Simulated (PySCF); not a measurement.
# Spinor energies of Ds¹⁰⁸⁺ (darmstadtium, charge +108)

Start: 1s2. Calculated with PySCF 2.14 in an even-tempered Gaussian basis (15 s from 59 bohr⁻², ratio 2.6; 14 p from 76 bohr⁻², ratio 2.6; 6 d from 78 bohr⁻², ratio 2.8; 3 f from 3200 bohr⁻², ratio 2.8): generalised Hartree-Fock with the X2C-1e Hamiltonian and a Gaussian nucleus; spin-orbit coupling (SO) screened by Boettger's factors.

| spinor shell | electrons | ε, screened SO (eV) | weight of nominal j (screened SO) | rms radius, screened SO (bohr) |
| --- | --- | --- | --- | --- |
| 1s1/2 | 2 | -201869.0 | 1.000 | 0.0111 |

| quantity | screened SO |
| --- | --- |
| E (hartree) | -14948.29811 |
| M_J | 0 |
| ⟨J²⟩ | 0.000 |
| ⟨L²⟩ | 0.000 |
| ⟨S²⟩ | 0.000 |

Breit and QED terms are absent; they matter most for the inner s and p1/2 levels.

Densities and radii are taken from the X2C orbitals without a picture-change correction, which distorts them close to the nucleus.

Cost: the PySCF run behind this needed 2.9 s on one thread of AMD EPYC 7R13. The host was shared with other jobs. Work shared with other runs, such as the integrals, isn't counted.
